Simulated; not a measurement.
The numbers below are computed, except where a source is named.
Species: Cl V. Configuration: [Ne] 3s2 3p1. Level of theory: scalar-relativistic Kohn-Sham, AM05, spin-polarised, spherical densities, finite nucleus; open shells are filled with parallel spins first; Fermi nuclear charge, rms radius 3.3654 fm (a radial shooting solver on a logarithmic mesh with Libxc functionals).

Local quantities along the radius. ELF = 1/(1 + alpha^2) is the electron localisation function; alpha = (tau - tau_W)/tau_unif compares the Pauli kinetic energy density with that of the uniform gas (summed over spins). tau is taken from the large components.

| r (bohr) | ELF | alpha |
|---|---|---|
| 0.00424 | 1.000 | 0.01108 |
| 0.00539 | 1.000 | 0.01157 |
| 0.006853 | 1.000 | 0.01228 |
| 0.008642 | 1.000 | 0.01327 |
| 0.01099 | 1.000 | 0.01473 |
| 0.01397 | 1.000 | 0.01688 |
| 0.01775 | 1.000 | 0.02012 |
| 0.02257 | 0.999 | 0.02520 |
| 0.02869 | 0.999 | 0.03360 |
| 0.03648 | 0.998 | 0.04849 |
| 0.04637 | 0.994 | 0.07720 |
| 0.05848 | 0.982 | 0.1353 |
| 0.07434 | 0.930 | 0.2739 |
| 0.0945 | 0.728 | 0.6113 |
| 0.1201 | 0.374 | 1.295 |
| 0.1527 | 0.228 | 1.838 |
| 0.1942 | 0.350 | 1.362 |
| 0.2468 | 0.650 | 0.7336 |
| 0.3138 | 0.826 | 0.4582 |
| 0.3957 | 0.866 | 0.3927 |
| 0.503 | 0.797 | 0.5048 |
| 0.6395 | 0.405 | 1.212 |
| 0.8129 | 0.102 | 2.965 |
| 1.033 | 0.300 | 1.528 |
| 1.314 | 0.833 | 0.4477 |
| 1.67 | 0.895 | 0.3424 |
| 2.123 | 0.745 | 0.5853 |
| 2.677 | 0.287 | 1.576 |
| 3.404 | 0.020 | 7.045 |
| 4.327 | 0.000 | 54.38 |

On this mesh the ELF has minima near r = 0.15, 0.81 bohr, which separate the shells, and maxima near 0.40 (0.87), 1.5 (0.90).

Cost: the run behind this took 0.12 s on one thread (processor not recorded).
